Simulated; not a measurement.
Values are calculated unless marked as measured or tabulated.
Ru II, configuration [Kr] 4d7. Level of theory: Dirac Kohn-Sham, PBE, spin-unpolarised, spherical densities, finite nucleus; open shells fill j = l - 1/2 first; Fermi nuclear charge, rms radius 4.4809 fm (a radial shooting solver on a logarithmic mesh with Libxc functionals).

Radial electron density D(r) = 4 pi r^2 rho(r):

r (bohr),D(r) (e/bohr)
0.003882,9.986
0.004447,12.29
0.005095,15.02
0.005837,18.21
0.006688,21.86
0.007662,25.97
0.008778,30.47
0.009977,34.97
0.01143,39.87
0.0131,44.65
0.015,49.02
0.01719,52.63
0.01969,55.16
0.02256,56.35
0.02585,56.10
0.02961,54.55
0.03393,52.17
0.03887,49.71
0.04453,48.12
0.05102,48.33
0.05845,50.87
0.06697,55.60
0.07673,61.52
0.0879,66.86
0.1007,69.62
0.1154,68.38
0.1322,63.11
0.1514,55.50
0.1735,48.49
0.1988,44.93
0.2278,45.97
0.2609,50.12
0.2989,53.89
0.3425,53.61
0.3924,47.70
0.4496,37.52
0.515,26.54
0.5901,18.19
0.676,14.06
0.7684,13.38
0.8803,14.04
1.009,14.17
1.155,12.89
1.324,10.47
1.517,7.700
1.738,5.235
1.991,3.357
2.281,2.058
2.613,1.205
2.994,0.6667
3.43,0.3413
3.929,0.1581
4.502,0.06453
5.158,0.02253
5.909,0.006530

D(r) has 4 maxima, at r = 0.0235, 0.104, 0.319, 0.961 bohr, and minima at 0.0471, 0.205, 0.750 bohr, inside which lie 2.05, 11.10, 29.13 electrons.

Run time: the run behind this took 0.11 s on one thread of Intel Xeon Platinum 8375C. The host was shared, so the time is rough.
